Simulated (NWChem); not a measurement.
System: AlNH6; SMILES of its parts N.[AlH3]

```xyz
8

Al     0.0000     0.0000    -0.8062
H      1.1220     1.1220    -1.0635
H      0.4107    -1.5326    -1.0635
H     -1.5326     0.4107    -1.0635
N      0.0000     0.0000     1.2679
H     -0.6716    -0.6716     1.6431
H     -0.2458     0.9174     1.6431
H      0.9174    -0.2458     1.6431
```
Atoms are numbered in this order, from 1.

Level: PBE0/def2-SVP (NWChem), optimised geometry, unscaled harmonic frequencies. 

| frequency (cm⁻¹) | IR intensity (km/mol) |
|---|---|
| 145 | 0.0 |
| 379 | 3.8 |
| 379 | 3.8 |
| 423 | 9.6 |
| 706 | 4.5 |
| 706 | 4.5 |
| 764 | 483.8 |
| 784 | 273.4 |
| 784 | 273.4 |
| 1232 | 152.6 |
| 1625 | 22.3 |
| 1625 | 22.3 |
| 1855 | 339.6 |
| 1855 | 339.5 |
| 1873 | 35.5 |
| 3495 | 21.1 |
| 3621 | 56.9 |
| 3621 | 56.9 |

```json
{
 "zero_point_energy": "37.0 kcal/mol",
 "thermal correction to the enthalpy at 298.15 K (with zero-point energy)": "40.7 kcal/mol",
 "heat capacity Cv": "16.4 cal/(mol K)",
 "entropy at 298.15 K and 1 atm (symmetry number 3)": "64.2 cal/(mol K)",
 "dipole_moment": "5.76 D"
}
```

Rigid rotor and harmonic oscillator.
